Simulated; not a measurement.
A set of 12 reactions (ligand exchange), with CCSD(T)/CBS values in kJ/mol:

```csv
reaction,ΔE
`C[SiH](S)[AlH][OH]` + NH₃ → `C[SiH](N)S` + `[OH][AlH2]`,-60.5
`C=[C]([SiH3])[InH2]` + `B[SiH](F)S` → `B[SiH](F)[S][InH2]` + `C=C[SiH3]`,-151.7
`CSB(C)O` + HBr → `CB(O)Br` + CH₃SH,-18.9
`O=C1C[SiH]1[SiH3]` + `[OH][In]([F])[SH]` → `[F][In]([SH])[O][SiH3]` + `O=C1C[SiH2]1`,-86.3
`BBO` + HCl → `BBCl` + H₂O,30.7
`C[SiH2][SiH](F)F` + H–F → `C[SiH2]F` + `F[SiH2]F`,-148.0
`O=C1C[SiH]1[SiH3]` + `[OH][Sc]([Cl])[Cl]` → `[SiH3][O][Sc]([Cl])[Cl]` + `O=C1C[SiH2]1`,-96.3
`F[Si](F)(Cl)Cl` + `N=C=O` → `O=C=N[Si](F)(Cl)Cl` + H–F,44.5
`ClB(Cl)I` + `N=C=O` → `O=C=NB(Cl)Cl` + HI,-40.7
`OB([SiH3])OCF` + `[OH][Ga]([OH])[Br]` → `[OH][Ga]([Br])[O][SiH3]` + `OBOCF`,-129.9
`F[SiH](S)I` + CH₃OH → `CO[SiH](F)S` + HI,-25.4
`N[Si@@H](F)S[Si@@H](N)F` + `[NH2][GeH2][OH]` → `[NH2][GeH2][O][SiH](N)F` + `N[SiH](F)S`,-73.9
```

Program: an electronic-structure code. Geometries: PBE0-D4/def2-TZVP. ΔE: electronic, gas phase. CBS: MP2 limit from def2 TZ/QZ plus the TZ coupled-cluster correction, frozen cores. This one scheme is used for every species. DFT in def2-TZVPP. B3LYP here is the variant with VWN-RPA as its local correlation; programs differ in this. def2 core potentials past Kr. For Br, Ga, Ge, I, In, Sc outer-core shells are correlated without core-valence functions, which leaves a few kJ/mol of doubt a bond. Scalar relativity is left out up to krypton. One conformer a species, not always the lowest. Close contacts that the SMILES don't draw, and that count in the energies: Al···S 2.63 Å in `C[SiH](S)[AlH][OH]`; S···B 2.08 Å in `B[SiH](F)S`; S···B 2.09 Å in `B[SiH](F)[S][InH2]`.

(1) Give the mean, mean absolute and largest difference (level minus CCSD(T)/CBS, kJ/mol) for: r2SCAN-D4, B3LYP-D4, ωB97X-V, B2PLYP, r2SCAN, PBE0, B3LYP, MP2/def2-TZVPP, CCSD/def2-TZVPP, CCSD(T)/def2-TZVPP, HF/def2-QZVPP, MP2/def2-QZVPP, MP2/CBS(def2), CCSD/CBS(def2). (Best estimate.)

The largest T1 diagnostic in the set is 0.018, for `N=C=O` (customary mark 0.02).

CCSD(T)/CBS is a level of theory with its own doubt, and the functionals carry their triple-zeta basis error, so these figures describe this set and don't rank the functionals.

Answers

(1) The program gave:
```json
{"level": "r2SCAN-D4", "mean": "4.2", "mean absolute": "5.5", "largest": "11.4"}
{"level": "B3LYP-D4", "mean": "1.3", "mean absolute": "4.6", "largest": "18.1"}
{"level": "ωB97X-V", "mean": "1.3", "mean absolute": "4.1", "largest": "11.9"}
{"level": "B2PLYP", "mean": "-1.9", "mean absolute": "6.4", "largest": "13.9"}
{"level": "r2SCAN", "mean": "4.1", "mean absolute": "5.4", "largest": "11.1"}
{"level": "PBE0", "mean": "8.5", "mean absolute": "9.6", "largest": "19.3"}
{"level": "B3LYP", "mean": "0.0", "mean absolute": "7.0", "largest": "20.6"}
{"level": "MP2/def2-TZVPP", "mean": "-2.8", "mean absolute": "3.8", "largest": "-8.6"}
{"level": "CCSD/def2-TZVPP", "mean": "-3.3", "mean absolute": "6.5", "largest": "-12.5"}
{"level": "CCSD(T)/def2-TZVPP", "mean": "-0.6", "mean absolute": "3.7", "largest": "-10.1"}
{"level": "HF/def2-QZVPP", "mean": "-17.7", "mean absolute": "23.4", "largest": "-36.8"}
{"level": "MP2/def2-QZVPP", "mean": "-2.8", "mean absolute": "4.5", "largest": "-9.1"}
{"level": "MP2/CBS(def2)", "mean": "-2.2", "mean absolute": "5.6", "largest": "8.7"}
{"level": "CCSD/CBS(def2)", "mean": "-2.7", "mean absolute": "3.3", "largest": "-6.3"}
```

Wall times of runs on species here (2 to 13 atoms): PBE0-D4/def2-TZVPP single point (43 runs), 0.15 to 19 s each on 2 to 4 threads, plus one NVIDIA H100 GPU for 2 of the runs; r2SCAN-D4/def2-TZVPP single point (43 runs), 0.45 to 16 s each on 2 to 4 threads, plus one NVIDIA H100 GPU for 2 of the runs; wB97X-V/def2-TZVPP single point (43 runs), 0.4 to 20 s each on 2 to 4 threads, plus one NVIDIA H100 GPU for 2 of the runs; MP2/def2-QZVPP single point (30 runs), 3.2 to 35 s each on 2 to 4 threads, plus one NVIDIA H100 GPU for 3 of the runs; PBE0-D4/def2-TZVP relaxation (43 runs), 0.65 s to 1.9 min each on 2 to 4 threads, plus one NVIDIA H100 GPU for 4 of the runs; PBE0-D4/def2-TZVP vibrational analysis (38 runs), 0.8 s to 4.4 min each on 2 to 4 threads, plus one NVIDIA H100 GPU for 3 of the runs. They ran on various AMD EPYC, Arm Neoverse and Intel Xeon processors (where recorded). Some hosts and some GPUs were shared with other jobs. The program was a development build.
